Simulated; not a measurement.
`Cl[SiH2]B1CN1` + H–F → `F[SiH2]Cl` + `B1CN1` at 298.15 K and 1 bar (cleavage of the Si–B bond).

Calculated with an electronic-structure code (gas phase, PBE0-D4/def2-TZVP geometries, no zero-point term in ΔE). CBS: MP2 limit from def2 TZ/QZ plus the TZ coupled-cluster correction, frozen cores. This one scheme is used for every species. Each species was taken in one conformer, which may not be the lowest.

```json
{"species": "`Cl[SiH2]B1CN1`", "CCSD(T)/CBS energy (Eh)": "-869.43207", "H − E (kJ/mol)": "191.4", "S (J/(mol·K))": "356.6"}
{"species": "H–F", "CCSD(T)/CBS energy (Eh)": "-100.39570", "H − E (kJ/mol)": "33.5", "S (J/(mol·K))": "173.6"}
{"species": "`F[SiH2]Cl`", "CCSD(T)/CBS energy (Eh)": "-849.96195", "H − E (kJ/mol)": "69.7", "S (J/(mol·K))": "280.5"}
{"species": "`B1CN1`", "CCSD(T)/CBS energy (Eh)": "-119.91915", "H − E (kJ/mol)": "153.4", "S (J/(mol·K))": "254.8"}
```

H − E and S are ideal-gas, rigid-rotor, harmonic terms from PBE0-D4/def2-TZVP, for one conformer and one mirror image of each species. 1 Eh = 2625.50 kJ/mol, R = 8.31446 J/(mol·K).

**Question.** By hand: ΔE, ΔH, ΔS and ΔG.

**Answer.** ΔE = (-849.96195) + (-119.91915) − (-869.43207) − (-100.39570) = -0.05333 Eh = -140.0 kJ/mol. Δ(H − E) = 69.7 + 153.4 − 191.4 − 33.5 = -1.8, so ΔH = -141.8 kJ/mol. ΔS = 280.5 + 254.8 − 356.6 − 173.6 = 5.1 J/(mol·K). ΔG = -141.8 − 298.15 × (5.1)/1000 = -143.3 kJ/mol.

**Question.** By hand: the equilibrium constant, and the temperature at which ΔG would vanish if ΔH and ΔS stayed fixed.

**Answer.** log₁₀ K = −ΔG/(RT ln 10) = 25.1. ΔH and −TΔS have one sign here, so there is no such temperature.

The number of gas molecules stays the same, so ΔS is small and ΔH decides. A doubt of 5 kJ/mol in ΔE shifts log₁₀ K by 0.9 here. Other conformers and mirror images would add mixing entropy, several J/(mol·K) or more a flexible species. Modes under 60 cm⁻¹, often nearly free rotors, make the harmonic entropy too high. These are equilibria of isolated gas molecules and say nothing of rates. Largest T1 diagnostic: 0.013 (customary marks: 0.02 for closed shells, 0.045 for open ones).

ΔS is within the doubt of such terms, so its sign, and with it that verdict, could turn.

Wall-clock times of runs on species here (2 to 10 atoms): PBE0-D4/def2-TZVP relaxation (4 runs), 0.76 to 24 s each; PBE0-D4/def2-TZVP vibrational analysis (4 runs), 1.2 s to 2.3 min each. They ran on 2 to 4 threads of various AMD EPYC, Arm Neoverse and Intel Xeon processors (where recorded). Some hosts were shared, so the times are rough. The program was a development build.
